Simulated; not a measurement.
Values are calculated unless marked as measured or tabulated.
Species: Er V. Configuration: [Xe] 4f9 6p1 (not the ground configuration). Level of theory: Dirac Kohn-Sham, exchange-only B88, spin-unpolarised, spherical densities, finite nucleus; open shells fill j = l - 1/2 first; Fermi nuclear charge, rms radius 5.2516 fm (a radial shooting solver on a logarithmic mesh with Libxc functionals).

Normalised radial functions P(r) = r R(r) (large component), r in bohr:

r           6p1/2
0.003831   0.0097
0.005151   0.0143
0.006981   0.0214
0.009385   0.0316
0.01272    0.0464
0.0171     0.0652
0.02318    0.0875
0.03116    0.1070
0.04223    0.1132
0.05678    0.0897
0.07695    0.0220
0.1035    -0.0763
0.1402    -0.1559
0.1885    -0.1314
0.2534     0.0244
0.3435     0.2070
0.4618     0.2045
0.6259    -0.0504
0.8415    -0.3325
1.14      -0.3425
1.533      0.0118
2.078      0.4936
2.794      0.6987
3.786      0.5085
5.09       0.1994
6.899      0.0355
9.275      0.0026

6p1/2: eigenvalue -29.633 eV, 4 radial nodes at r = 0.0826, 0.244, 0.597, 1.52 bohr, <r> = 2.97 bohr, 90 % of the charge inside 4.20 bohr.

Cost: the run behind this took 0.23 s of wall time on one thread (processor not recorded).
